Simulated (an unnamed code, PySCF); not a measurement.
Reaction R1 → P1, each structure at its B3LYP-D3(BJ)/def2-TZVP stationary point, reached from a drawn start; harmonic modes at that level show minima.
R1, ClH6NSi (SMILES N.[SiH3]Cl) (charge 0, multiplicity 1):
```tsv
atom	x (Å)	y (Å)	z (Å)
Si	0.6697	0.7225	0.6267
Cl	1.8812	2.0293	1.7598
H	1.6174	0.1114	-0.3190
H	-0.3212	1.6208	0.0127
H	0.1244	-0.1995	1.6357
N	-0.8353	-0.9011	-0.7815
H	-0.8150	-0.6580	-1.7658
H	-0.5200	-1.8609	-0.6942
H	-1.8011	-0.8645	-0.4744
```
P1, ClH6NSi (SMILES Cl.N[SiH3]) (charge 0, multiplicity 1):
```xyz
9

Si     1.0019     0.4978     0.3187
Cl    -2.9530    -0.1068     0.5297
H      2.4243     0.4051    -0.0941
H      0.5267     1.8783     0.0989
H      0.8869     0.1060     1.7377
N     -0.0642    -0.5586    -0.5893
H     -0.1669    -0.3601    -1.5769
H      0.0750    -1.5546    -0.4711
H     -1.7307    -0.3072     0.0465
```

P less R. No zero-point or thermal terms. One arrangement of each flexible species, with no search for the lowest. No counterpoise correction.

Cores are frozen in the correlated methods. CBS(a, b) extrapolates the correlation energy as X⁻³ and adds the Hartree–Fock energy of set b.

Codes used: the unnamed code with Gaussian orbitals; PySCF for the D3/D4 terms. All values are computed, each at the level named.

Task: What is the computed reaction energy (PBE0-D4/def2-TZVPPD)?

Result: 11.5 kcal/mol

Task: What is the computed reaction energy (MP2/CBS(aug-cc-pV(T+d)Z, aug-cc-pV(Q+d)Z))?

Result: 11.7 kcal/mol

Task: Give the reaction energy at the level HF/aug-cc-pV(Q+d)Z.

Result: 12.7 kcal/mol
